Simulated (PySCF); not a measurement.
## Highest orbital energy against ionisation energy along group 16

Calculated with PySCF 2.14, no spin-orbit coupling. Each cell gives −ε(HOMO) / ΔSCF in eV; NIST values include spin-orbit coupling, (s) semi-empirical, (t) theoretical.

| species | UHF | LDA | PBE | PBE0 | r2SCAN | NIST (lowest levels) |
| --- | --- | --- | --- | --- | --- | --- |
| O(2+) (def2-TZVPPD, non-relativistic) | 55.791 / 54.606 | 44.985 / 55.417 | 45.064 / 55.270 | 47.900 / 55.303 | 46.130 / 55.601 | 54.936 (s) |
| S(2+) (def2-TZVPPD, non-relativistic) | 34.722 / 34.159 | 28.862 / 34.886 | 28.957 / 34.843 | 30.580 / 34.881 | 29.484 / 35.031 | 34.86 ± 0.04 (s) |
| Se(2+) (def2-TZVPPD, non-relativistic) | 31.403 / 30.949 | 26.300 / 31.718 | 26.265 / 31.534 | 27.745 / 31.593 | 26.775 / 31.787 | 31.697 ± 0.019 |
| Te(2+) (def2-TZVPPD with the def2 core potential (28 electrons), ECP) | 27.346 / 26.969 | 23.062 / 27.713 | 22.977 / 27.492 | 24.263 / 27.561 | 23.426 / 27.701 | 27.84 ± 0.04 |
| Po(2+) (def2-TZVPPD with the def2 core potential (60 electrons), ECP) | 25.952 / 25.603 | 21.945 / 26.368 | 21.820 / 26.120 | 23.044 / 26.185 | 22.235 / 26.276 | 27.3 ± 0.7 (s) |

Task: How far is −ε(HOMO) from ΔSCF on average for each method, and why?

Result: UHF 0.59 eV; LDA -6.19 eV; PBE -6.04 eV; PBE0 -4.40 eV; r2SCAN -5.67 eV. Hartree-Fock orbital energies lack relaxation and so exceed the ΔSCF value; semilocal functionals have convex E(N) from self-interaction, so their HOMO lies far too high; exact exchange moves hybrids part of the way back.

Of two of the runs behind this (PySCF), the shorter took 0.23 s of wall time and the longer 0.86 s, on one thread of Arm Neoverse V2. The hosts were shared, so the times are rough. Work shared with other runs, such as the integrals, isn't counted.
